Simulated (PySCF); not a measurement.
Species: C8H11F3.
Z-matrix (Å and degrees, PBE0-D3(BJ)/def2-SVP geometry), rows numbered from 1:
```
C 
C   1  1.3297
C   2  1.4995  1  123.73
F   3  1.3642  2  108.65  1   121.10
F   3  1.3614  2  110.33  1     4.78
C   3  1.5230  2  114.46  1  -118.48
C   6  1.4964  3  112.65  2    65.35
C   7  1.3406  6  129.05  3   -99.51
C   8  1.5017  7  121.07  6   178.21
C   8  1.4994  7  127.06  6    -1.85
F  10  1.3724  8  115.40  7     6.04
H   1  1.0927  2  121.20  3   179.98
H   1  1.0928  2  120.92  3    -0.17
H   2  1.0934  1  121.72  3  -178.75
H   6  1.1016  3  105.42  2  -174.75
H   6  1.0947  3  107.84  2   -59.39
H   7  1.0957  6  114.73  3    77.35
H   9  1.1035  8  111.52  7   125.51
H   9  1.0979  8  111.25  7     4.92
H   9  1.1033  8  111.13  7  -115.55
H  10  1.1061  8  109.28  7  -115.67
H  10  1.1055  8  108.98  7   127.62
```

Computed with PySCF at PBE0/pcSseg-1, non-relativistic, on one gas-phase PBE0-D3(BJ)/def2-SVP geometry that isn't relaxed in the solvent. The solvent is an IEF-PCM continuum (cavity from Bondi-type radii × 1.2). The model holds no explicit solvent molecules, cavitation or dispersion.

Gas phase at PBE0/pcSseg-1: HOMO -7.25 eV, LUMO -0.14 eV, dipole 3.80 D.

What does the continuum do to the energy, the frontier levels and the dipole at PBE0/pcSseg-1 in methanol and acetonitrile?

| solvent | ε | E(solvent) − E(gas) (kJ/mol) | polarisation term (kJ/mol) | distortion of the solute (kJ/mol) | HOMO (eV) | LUMO (eV) | dipole (D) |
| --- | --- | --- | --- | --- | --- | --- | --- |
| methanol | 32.61 | -22.53 | -25.49 | 2.96 | -7.09 | -0.18 | 4.76 |
| acetonitrile | 35.69 | -22.63 | -25.62 | 2.99 | -7.09 | -0.18 | 4.76 |

Polarisation term: ½ Σ q·V over the induced surface charges. Distortion: the rise of the solute's own energy as its density leaves the gas-phase optimum. From methanol to acetonitrile the lowering changes by a factor 1.00, Onsager's factor (ε − 1)/(2ε + 1) by 1.00 and ε itself by 1.1.

Which radius a makes the point-dipole formula ΔE = −[(ε − 1)/(2ε + 1)]·μ²/a³ give the value in acetonitrile, with the gas-phase dipole?

μ = 1.493 au and |ΔE| = 0.00862 Eh give a = 2.64 Å; the farthest nucleus lies 3.57 Å from the centroid of the nuclei, so such a sphere wouldn't even hold the nuclei. The formula assumes a rigid point dipole at the centre of a sphere.

Which ESP-fitted charges (PBE0/pcSseg-1) respond most in acetonitrile (means over atoms taken as equivalent)?

```csv
atoms,environment,gas (e),solvent (e),change
C7,alkene CH carbon,-0.268,-0.310,-0.042
C2,alkene CH carbon,-0.191,-0.227,-0.036
C6,allylic carbon,-0.358,-0.332,+0.026
C9,allylic carbon,-0.725,-0.750,-0.025
H12,vinylic hydrogen,+0.182,+0.203,+0.021
F11,alkyl fluorine,-0.218,-0.238,-0.020
H21/H22,methylene hydrogen,+0.092,+0.111,+0.019
F4/F5,fluorine of a CF2 group,-0.240,-0.259,-0.019
H14,vinylic hydrogen,+0.163,+0.181,+0.018
C8,fully substituted alkene carbon,+0.247,+0.261,+0.014
C1,terminal =CH2 carbon,-0.387,-0.401,-0.014
H18/H19/H20,methyl hydrogen,+0.197,+0.210,+0.013
```

Time: 2.4 min; peak memory 1.3 GiB. Hardware: an Intel Xeon at 2.50 GHz with one thread, on a shared host. This is the whole shielding run at PBE0/pcSseg-1 in acetonitrile, SCF included.
